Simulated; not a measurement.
Calculated with an electronic-structure code (gas phase, PBE0-D4/def2-TZVP geometries, no zero-point term in ΔE). CCSD(T)/CBS is the MP2 limit (def2-TZVPP, def2-QZVPP) plus CCSD(T) − MP2 in def2-TZVPP, frozen cores. This one scheme is used for every species. DFT in def2-TZVPP. B3LYP here is the variant with VWN-RPA as its local correlation; programs differ in this. def2 core potentials past Kr. For Sn outer-core shells are correlated without core-valence functions, which leaves a few kJ/mol of doubt a bond. One conformer a species, not always the lowest.

Consider the formal exchange of groups at a C–Cl bond: `ClC[SiH2][SnH3]` + CH₄ → `CC[SiH2][SnH3]` + HCl.

```json
{"level": "B3LYP-D4", "ΔE (kJ/mol)": "-11.9"}
{"level": "B2PLYP", "ΔE (kJ/mol)": "-13.5"}
{"level": "PBE0", "ΔE (kJ/mol)": "-16.0"}
{"level": "MP2/CBS(def2)", "ΔE (kJ/mol)": "-16.2"}
```

Problem. What does CCSD(T)/CBS give? (Best estimate.)

Solution. The calculation gave: -16.8 kJ/mol. The listed levels differ from it by 4.9, 3.3, 0.8, 0.6 kJ/mol.

Largest T1 diagnostic among the species: 0.012.

In def2-TZVPP, CCSD(T) changes the Hartree–Fock value by −5.8 kJ/mol (the triples alone add +1.2 kJ/mol) and MP2 changes it by −5.2 kJ/mol. From PBE to PBE0 (25 % exact exchange), in def2-TZVPP and without D4, ΔE moves by −3.4 kJ/mol.

CCSD(T)/CBS has its own doubt, a few kJ/mol and more with outer-core shells, so smaller differences from it don't rank the levels.

Wall-clock times of runs on species here (2 to 14 atoms): PBE0-D4/def2-TZVPP single point (4 runs), 0.2 to 3.2 s each on 2 to 4 threads, plus one NVIDIA H100 GPU for one of the runs; MP2/def2-QZVPP single point (2 runs), 3.3 to 19 s each on 2 to 4 threads, plus one NVIDIA H100 GPU for one of the runs. They ran on AMD EPYC 7R13 or Arm Neoverse V2 (where recorded). Some hosts and some GPUs were shared, and the program was a development build.
